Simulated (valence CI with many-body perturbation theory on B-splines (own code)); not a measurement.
**Questions on Fm LXIX**

Computed by configuration interaction combined with many-body perturbation theory (CI+MBPT): four valence electrons over a frozen Dirac-Fock core [Ar] 3d10, a basis of 9 s, 9 p, 8 d, 6 f, 3 g, 1 h functions for each j, with the one-electron correlation potential Σ1 (screened to all orders), the two-electron term Σ2, the three-electron term Σ3, Breit, model QED; selected single and double excitations, second order for the rest, scaled by the run's own slope (own B-spline code, finite nucleus).

The last digits are not significant, and no measured levels were compared; by estimate large intervals hold to a few tenths of a per cent, small ones and those within an open d or f shell to about a per cent.

Levels are named by their leading jj configuration (3d3/2^4 stands for four electrons in 3d with j = 3/2), which in mixed levels can hold well under half, so a name can repeat and another be missing.

Rates and lifetimes use the calculated energies. Strong lines usually hold to 10 to 20 %, long lifetimes can be off by a factor of two.

(1) What is the ground level?

(2) How well does LS coupling describe the low levels?

(3) What are the static dipole polarisabilities of the lowest levels?

(4) Name the longest-lived excited levels whose lifetime is computed, and their main decay.

(5) Where does the other parity begin?

Answers

(1) (4s^2 4p1/2^2) J=0, composition 68 % 4s2 4p2 3P + 32 % 4s2 4p2 1S.

(2) Among the lowest 20 levels the leading LS term, summed over configurations, holds 54 % on average. For single configurations the figures are 53 % in LS and 99 % in jj coupling. Terms mix most in the J = 2 level at 1031.2 eV, where the leading one holds 26 %.

(3) (4s^2 4p1/2^2) J=0 0.00447 bohr³, of which the core gives 0.000465.

(4) (4s^2 4p1/2 4p3/2) J=2 at 494.3 eV lives 10.4 ns, mostly by E2 to (4s^2 4p1/2^2) J=0; (4s^2 4p1/2 4p3/2) J=1 at 488.0 eV lives 1.48 ns, mostly by M1 to (4s^2 4p1/2^2) J=0.

(5) At (4s 4p1/2^2 4p3/2) J=2, 660.5 eV.

Time and hardware: the run behind this took 49 s of wall time on one thread of Arm Neoverse V1. The host was shared with other jobs.
